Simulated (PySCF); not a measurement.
Two species compared at the same levels of theory.

First species: C₅H₁₈Si₃.
Structure used (GFN2-xTB), in Å, numbered top down from 1:
```
atom  x, y, z in Å
C1    -3.067    0.382    1.367
C2    -1.650    0.830    1.033
C3    -0.822   -0.247    0.321
Si4   -1.607   -0.758   -1.342
C5     0.652    0.192    0.224
Si6    1.008    1.576   -1.038
Si7    1.840   -1.291    0.016
C8     3.603   -0.769    0.481
H9    -3.050   -0.550    1.929
H10   -3.649    0.224    0.462
H11   -3.571    1.135    1.970
H12   -1.695    1.730    0.415
H13   -1.146    1.105    1.966
H14   -0.851   -1.134    0.970
H15   -0.646   -1.502   -2.155
H16   -2.057    0.434   -2.066
H17   -2.757   -1.636   -1.099
H18    0.910    0.620    1.205
H19    0.928    1.060   -2.406
H20    0.080    2.704   -0.901
H21    2.356    2.100   -0.793
H22    1.415   -2.377    0.917
H23    1.843   -1.811   -1.357
H24    4.285   -1.610    0.406
H25    3.971    0.011   -0.177
H26    3.656   -0.396    1.499
```

Second species: C6H11FSi2.
SMILES: `C#CCC[Si]1(F)C[SiH2]C1`

Levels: PBE0/pcSseg-1 for dipole moment, HOMO energy, LUMO energy and HOMO–LUMO gap; GFN2-xTB for rotational constant A and rotational constant C. Geometries: GFN2-xTB. Each species is one conformer at its optimised geometry, gas phase, non-relativistic unless stated. Electronic properties by PySCF.

The conformers computed, where there is a choice (atom-mapped SMILES and torsion angles):
- `[CH3:1][CH2:2][C@@H:3]([SiH3:4])[C@H:5]([SiH3:6])[SiH2:7][CH3:8]`: C1–C2–C3–Si4 61°, C2–C3–C5–Si6 -73°, C3–C5–Si7–C8 -161°
- `[CH:1]#[C:2][CH2:3][CH2:4][Si:5]1([F:6])[CH2:7][SiH2:8][CH2:9]1`: C2–C3–C4–Si5 66°, C3–C4–Si5–F6 58°

Which has the higher HOMO energy?

The second: -7.59 eV against -7.96 eV, a difference of 0.37 eV.

Which has the higher rotational constant A?

The second: 1.852 GHz against 1.519 GHz, a difference of 0.333 GHz.

Which has the higher rotational constant C?

The second: 0.643 GHz against 0.621 GHz, a difference of 0.022 GHz.

Which of the two has the higher dipole moment, and by how much?

The second: 1.72 D against 1.21 D, a difference of 0.51 D.

Which has the higher HOMO–LUMO gap?

The first: 8.39 eV against 7.97 eV, a difference of 0.42 eV.

On the first: The dipole equals about 4.0 × 10⁻³⁰ C·m (1 D = 3.33564 × 10⁻³⁰ C·m).

On the second: The dipole equals about 5.7 × 10⁻³⁰ C·m (1 D = 3.33564 × 10⁻³⁰ C·m).

Time and hardware: of two timed runs behind this (PBE0/pcSseg-1 NMR shielding; inputs of 20 to 26 atoms), the shorter took 1.8 min of wall time and the longer 2.1 min, on one thread of Arm Neoverse N1 or Intel Xeon at 2.5 GHz. The hosts were shared with other jobs, which can slow a run.
